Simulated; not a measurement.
The gradient vanishes at this geometry of GeF2(OH)2.

```xyz
7

Ge    -0.1718     0.0000    -0.3241
O     -0.2570     0.0000     1.4412
H     -1.1753     0.0000     1.7639
O      1.5127     0.0000    -0.8257
H      2.0967     0.0000    -0.0464
F     -1.0026     1.3639    -1.0044
F     -1.0026    -1.3639    -1.0044
```
Charge 0, spin multiplicity 1.

Minimum or saddle, according to PBE/def2-TZVP, restricted?

First-order saddle, 112i cm⁻¹. Vibrational wavenumbers (cm⁻¹): 112i, 170, 194, 213, 248, 250, 250, 664, 706, 726, 743, 915 (the lowest ones). The lowest imaginary mode moves mainly H5, H3. Stepping along it and relaxing lowers the energy by 0.13 kcal/mol: the bonds are kept, in a shape that is tetrahedral (that point against this one: another conformation, F–Ge–O–H torsions 34/82/89/157° against 58/123°), and the point group is then C1 (minimum). Another start of this set ends 0.33 kcal/mol lower than the final point (tetrahedral; that end against this one: another conformation, H–O–Ge–O torsions 152° against 34/158°; C2).
